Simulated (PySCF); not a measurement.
A TDDFT job was run through a driver script with this input:

```
{"job": {"kind": "uv", "xc": "B3LYP", "basis": "def2-SVPD", "ip": true}, "charge": 0, "multiplicity": 1}
F      1.164063     0.346880    -1.269890
C      0.746624    -0.102205    -0.076912
Br     1.021731    -2.004273     0.066105
C     -0.732333     0.253853     0.086264
F     -1.484662    -0.315138    -0.841690
F     -1.164113    -0.118349     1.284665
F     -0.865706     1.574479    -0.016589
H      1.321484     0.370503     0.733099
```

Theory: TDDFT B3LYP/def2-SVPD, vertical, gas phase, core orbitals frozen in the response (PySCF). Job line and output are in the format of a driver script around the code.

Question: Give the output without the SCF cycles.

Answer: 
```
converged SCF energy = -3049.7212321812

Static polarisability (au): isotropic 50.668, principal 44.666 46.385 60.952

Singlet excitations
state   eV       nm        f      main configurations
  1   6.0951    203.4   0.00083   H->L 0.99
  2   6.3071    196.6   0.00069   H-1->L 0.99
  3   7.8423    158.1   0.03834   H->L+1 0.98
  4   8.0386    154.2   0.04894   H-1->L+1 0.97
  5   8.3833    147.9   0.01801   H->L+2 0.95
  6   8.5264    145.4   0.03204   H-1->L+2 0.42, H-2->L 0.40, H-3->L 0.13
  7   8.5939    144.3   0.00372   H-3->L 0.75, H-1->L+2 0.23
  8   8.7520    141.7   0.04964   H->L+3 0.85, H->L+4 0.12
  9   8.9332    138.8   0.03998   H-1->L+3 0.86, H-1->L+4 0.10
 10   9.0101    137.6   0.07116   H->L+4 0.72, H->L+3 0.09

Triplet excitations (Tamm-Dancoff, eV): 5.4164 5.5810 7.3512 7.6675
Vertical ionisation energy (delta-SCF) = 11.4569 eV
Vertical electron affinity (delta-SCF) = -0.6388 eV
```

Isolated species at its PBE0-D3(BJ)/def2-SVP geometry, gas phase. Relativistic effects, spin–orbit coupling among them, are left out although an element past zinc is present.

The species is 2-bromo-1,1,1,2-tetrafluoroethane, `FC(F)([C@@H](Br)F)F`.

H and L stand for HOMO and LUMO.

All these states lie below the vertical ionisation energy of 11.46 eV (ΔSCF).

Conformer computed: `[F:1][C@H:2]([Br:3])[C:4]([F:5])([F:6])[F:7]`: F1–C2–C4–F5 61°.

Timing: the TDDFT B3LYP/def2-SVPD run behind this (8 atoms in its input) needed 2.4 min (wall time) on one thread (processor not recorded).
